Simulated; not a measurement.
Reactions of ClF$_{2}$GeI, SMILES `[F][Ge]([F])([Cl])[I]`.

Computed with an electronic-structure code on PBE0-D4/def2-TZVP structures; ΔE is electronic, products minus reactants. CCSD(T)/CBS is the MP2 limit (def2-TZVPP, def2-QZVPP) plus CCSD(T) − MP2 in def2-TZVPP, frozen cores. This one scheme is used for every species. Functionals use def2-TZVPP. B3LYP here is the variant with VWN-RPA as its local correlation; programs differ in this. def2 core potentials past Kr. For Ge, I, In outer-core shells are correlated without core-valence functions, which leaves a few kJ/mol of doubt a bond. Scalar relativity is left out up to krypton. One conformer a species, not always the lowest.

| reaction | CCSD(T)/CBS(def2) (kcal/mol) |
| --- | --- |
| `[F][Ge]([F])([Cl])[I]` + `NO` → `[NH2][Ge]([F])([F])[Cl]` + `OI` | -10.3 |
| `[F][Ge]([F])([Cl])[I]` + HCl → `[F][Ge]([Cl])([Cl])[I]` + H–F | ? |
| `[F][Ge]([F])([Cl])[I]` + NH₃ → `[NH2][Ge]([F])([F])[Cl]` + HI | 11.7 |
| `[F][Ge]([F])([Cl])[I]` + H–F → `[F][Ge]([F])([F])[Cl]` + HI | 6.1 |
| `[F][Ge]([F])([Cl])[I]` + `[CH3][InH][O][SiH3]` → `[F][GeH]([Cl])[I]` + `[CH3][In]([F])[O][SiH3]` | -3.3 |

Fill in the missing values. (Estimate.)

The program gave: `[F][Ge]([F])([Cl])[I]` + HCl → `[F][Ge]([Cl])([Cl])[I]` + H–F: -3.0 kcal/mol.

Largest T1 diagnostic: 0.015, for `[CH3][In]([F])[O][SiH3]`.

Wall-clock times of runs on species here: PBE0-D4/def2-TZVP vibrational analysis (13 runs), 1.2 s to 3.1 min each. They ran on 2 to 4 threads of various AMD EPYC, Arm Neoverse and Intel Xeon processors (where recorded), plus one NVIDIA H100 GPU for 3 of the runs. Some shared hosts and GPUs; development build.
